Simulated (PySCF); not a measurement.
## Radial density of Hs(78+) (hassium, charge +78)

UHF, [Ar] 3d10 4s2, closed-shell 1S. Calculation: PySCF 2.14, in an uncontracted even-tempered set (17 s from 16 bohr⁻², ratio 2.5; 14 p from 21 bohr⁻², ratio 2.5; 7 d from 37 bohr⁻², ratio 2.5; 4 f from 89 bohr⁻², ratio 2.7; 4 g from 130 bohr⁻², ratio 2.7); the spin-free X2C one-electron Hamiltonian (Gaussian nucleus).

| r (bohr) | 4πr²ρ (e/bohr) |
| --- | --- |
| 0.0135 | 137.2 |
| 0.0226 | 185.9 |
| 0.0381 | 208.0 |
| 0.0640 | 154.6 |
| 0.108 | 181.0 |
| 0.181 | 52.08 |
| 0.305 | 6.159 |
| 0.512 | 0.06401 |

Densities and radii are taken from the X2C orbitals without a picture-change correction, which distorts them close to the nucleus.

Spin-orbit coupling, which splits the p, d and f shells strongly at this Z, is absent.
